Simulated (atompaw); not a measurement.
Pseudopotential generation for Pt: PAW (atompaw), LDA (PW92), scalar-relativistic.

| Quantity | Value |
| --- | --- |
| Element | Pt |
| Generator | atompaw 4.2.0.5 |
| Type | PAW |
| Functional | LDA (PW92) |
| Relativity | scalar-relativistic |
| Frozen core | [Xe] 4f14 |
| Valence charge | 10 |
| Reference configuration | 5d9 6s1 6p0 |
| Partial waves | 6s (bound): rc 2.55 bohr; 6s channel at 2.7 Ry: rc 2.55 bohr; 6p (bound, empty): rc 1.20 bohr; 6p channel at 2.25 Ry: rc 1.20 bohr; 5d (bound): rc 2.55 bohr; 5d channel at 0.15 Ry: rc 2.35 bohr |
| Local potential | troulliermartins scheme with l = 3 at 0 Ry, radius 2.35 bohr |
| Core correction | smooth core density matched at 1.50 bohr |
| Augmentation charge | sinc compensation charge, radius 1.90 bohr; PAW radius 2.55 bohr; waves and projectors: custom polynom2 7 10 vanderbiltortho |

**Question.** Estimate the cutoffs (Ry, on a coarse ladder) from which the occupation-weighted sum of valence levels, in a spherical-Bessel basis at the reference potential, stays within 10 and 1 mRy of its value at 400 Ry.

**Answer.** 45 Ry and 90 Ry.

**Question.** What does a ghost test show?

**Answer.** Ghost state, extra bound levels that the all-electron valence spectrum of the same l lacks: p at -55.0 eV. A true bound ghost makes a file unfit for plane-wave use. The logarithmic derivative shows an extra or strongly shifted pseudo pole above the reference energy (d near 1.42 Ry).

**Question.** Is the overlap operator S = 1 + Σ q|β⟩⟨β| positive definite (Bessel basis up to 400 Ry)?

**Answer.** Yes: its lowest eigenvalue is 0.84 (s channel).

**Question.** Which valence shell sets the plane-wave cutoff?

**Answer.** 5d: its level needs 45 Ry to come within 1 mRy, against 8 Ry for 6s.

Cost: the atompaw run behind this took 9.9 s on one thread (processor not recorded).
